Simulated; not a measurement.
`F[SiH]1CO1` + `SS` → `SS[SiH]1CO1` + H–F at 400 K and 1 bar (ligand exchange at the Si–F bond).

Calculated with an electronic-structure code (gas phase, PBE0-D4/def2-TZVP geometries, no zero-point term in ΔE). CCSD(T)/CBS adds triple-zeta CCSD(T) − MP2 to the extrapolated MP2 energy (def2 sets, frozen cores). This one scheme is used for every species. Each species was taken in one conformer, which may not be the lowest.

| species | CCSD(T)/CBS energy (Eh) | H − E (kJ/mol) | S (J/(mol·K)) |
| --- | --- | --- | --- |
| `F[SiH]1CO1` | -503.94479 | 132.9 | 308.3 |
| `SS` | -796.74576 | 65.3 | 266.1 |
| `SS[SiH]1CO1` | -1200.26782 | 166.6 | 383.1 |
| H–F | -100.39570 | 36.5 | 182.2 |

H − E and S are ideal-gas, rigid-rotor, harmonic terms from PBE0-D4/def2-TZVP, for one conformer and one mirror image of each species. 1 Eh = 2625.50 kJ/mol, R = 8.31446 J/(mol·K).

Task: By hand: ΔE, ΔH, ΔS and ΔG.

Result: ΔE = (-1200.26782) + (-100.39570) − (-503.94479) − (-796.74576) = 0.02703 Eh = 71.0 kJ/mol. Δ(H − E) = 166.6 + 36.5 − 132.9 − 65.3 = 4.9, so ΔH = 75.9 kJ/mol. ΔS = 383.1 + 182.2 − 308.3 − 266.1 = -9.1 J/(mol·K). ΔG = 75.9 − 400 × (-9.1)/1000 = 79.5 kJ/mol.

Task: By hand: the equilibrium constant, and the temperature at which ΔG would vanish if ΔH and ΔS stayed fixed.

Result: log₁₀ K = −ΔG/(RT ln 10) = -10.4. ΔH and −TΔS have one sign here, so there is no such temperature.

The number of gas molecules stays the same, so ΔS is small and ΔH decides. A doubt of 5 kJ/mol in ΔE shifts log₁₀ K by 0.7 here. Other conformers and mirror images would add mixing entropy, several J/(mol·K) or more a flexible species. These are equilibria of isolated gas molecules and say nothing of rates. Largest T1 diagnostic: 0.014 (customary marks: 0.02 for closed shells, 0.045 for open ones).

ΔS is within the doubt of such terms, so its sign, and with it that verdict, could turn.

Wall-clock times of runs on species here (2 to 9 atoms): PBE0-D4/def2-TZVP relaxation (4 runs), 0.76 to 49 s each; PBE0-D4/def2-TZVP vibrational analysis (4 runs), 1.2 s to 2.8 min each. They ran on 2 to 4 threads of Arm Neoverse V2 (where recorded). Some hosts were shared with other jobs. The program was a development build.
